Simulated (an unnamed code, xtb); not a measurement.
System: AgH, charge 0, multiplicity 1. SMILES: [AgH]

Atoms: Ag1, H2. Bonds: Ag1-H2.

Optimised bond lengths (Å) and angles (degrees) at several levels: GFN-FF with xtb; GFN2-xTB with xtb; SVWN5/def2-TZVP with the unnamed code; wB97X-V/def2-TZVP with the unnamed code; MP2/def2-TZVP with the unnamed code.

```
coordinate  GFN-FF  GFN2-xTB  SVWN5/def2-TZVP  wB97X-V/def2-TZVP  MP2/def2-TZVP
----------  ------  --------  ---------------  -----------------  -------------
Ag1-H2       1.709     1.536            1.582              1.626          1.591
```
